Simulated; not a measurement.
Se29+, configuration [He] 2s2 2p1. Calculated with a radial shooting solver on a logarithmic mesh with Libxc functionals: Dirac Kohn-Sham, B86b exchange with PBE correlation, spin-unpolarised, spherical densities, point nucleus; open shells are shared between the two j in proportion to 2j + 1.

Spin-orbit splittings of the eigenvalues, e(l+1/2) - e(l-1/2), with zeta = 2 splitting/(2l+1) and mean radii in bohr:

\begin{tabular}{lrrrrr}
shell & occ. & splitting (eV) & zeta (eV) & <r> j=l-1/2 & <r> j=l+1/2 \\ \hline
2p & 1 & 50.77 & 33.85 & 0.1542 & 0.1574 \\
3p & 0 & 14.20 & 9.465 & 0.3997 & 0.4043 \\
3d & 0 & 3.980 & 1.592 & 0.3445 & 0.3461 \\
\end{tabular}

Timing: the run behind this took 0.08 s on one thread (processor not recorded).
